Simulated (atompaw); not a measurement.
**Logarithmic derivatives: Cm (Z = 96), PAW (atompaw)**

Cm (Z = 96), PAW, made with atompaw 4.2.0.5 (PBE, scalar-relativistic). Core [Xe] 4f14 5d10, reference 5f7 6s2 6p6 6d1 7s1.5 7p0 (charge +0.5). Waves: 6s (bound); 7s (bound); 6p (bound); 7p (bound, empty); 6d (bound); 6d channel at 4 Ry; 5f (bound); 5f channel at -0.1 Ry. Local part: troulliermartins scheme with l = 4 at 0 Ry, radius 2.20 bohr. Core correction: smooth core density matched at 2.80 bohr. Augmentation charge: gaussian compensation charge, radius 2.10 bohr; PAW radius 3.00 bohr; waves and projectors: bloechl.

The phase is arctan(r·u′/u) with u = r·R(r), unwrapped; energies in Ry, scanned from -6 to 5 Ry. A pole is an energy at which the radial function vanishes at the test radius. The pseudo phase is shifted by a multiple of π to meet the all-electron one at the reference energy, and phase errors are pseudo minus all-electron; the curves can meet again beyond the range given. Levels narrower than the energy grid can be missing from the lists of poles.

```tsv
channel	radius (bohr)	reference energy (Ry)	poles, all-electron	poles, pseudo	unbroken range about the reference energy with phases within 0.05 rad	phase error 1 Ry above the reference energy (rad)
s	3.02	-0.52	-4.32, 1.78	-4.32, 0.26, 2.32	below -0.2	-2.799
p	3.02	-0.23	-1.97, 3.59	-1.97, 2.19	below 0.6	-0.090
d	3.02	-0.35	0.51	0.50	the whole range	-0.003
f	3.02	-0.72	-0.67, 3.47	-0.67, 3.78	below 1.4	+0.000
```

Phases in the f channel:

| E (Ry) | all-electron | pseudo |
| --- | --- | --- |
| -6.00 | 1.439 | 1.439 |
| -5.52 | 1.434 | 1.434 |
| -5.04 | 1.427 | 1.428 |
| -4.56 | 1.421 | 1.421 |
| -4.08 | 1.413 | 1.413 |
| -3.60 | 1.403 | 1.403 |
| -3.12 | 1.391 | 1.392 |
| -2.64 | 1.377 | 1.377 |
| -2.16 | 1.358 | 1.358 |
| -1.68 | 1.330 | 1.330 |
| -1.20 | 1.275 | 1.276 |
| -0.72 | -1.282 | -1.282 |
| -0.24 | -1.846 | -1.846 |
| 0.24 | -1.961 | -1.960 |
| 0.72 | -2.170 | -2.167 |
| 1.20 | -2.809 | -2.781 |
| 1.68 | -3.987 | -3.938 |
| 2.16 | -4.423 | -4.393 |
| 2.64 | -4.582 | -4.557 |
| 3.12 | -4.668 | -4.641 |
| 3.60 | -4.727 | -4.696 |
| 4.08 | -4.777 | -4.737 |
| 4.56 | -4.832 | -4.774 |

The atompaw run behind this took 10 s (wall time) on one thread (processor not recorded).
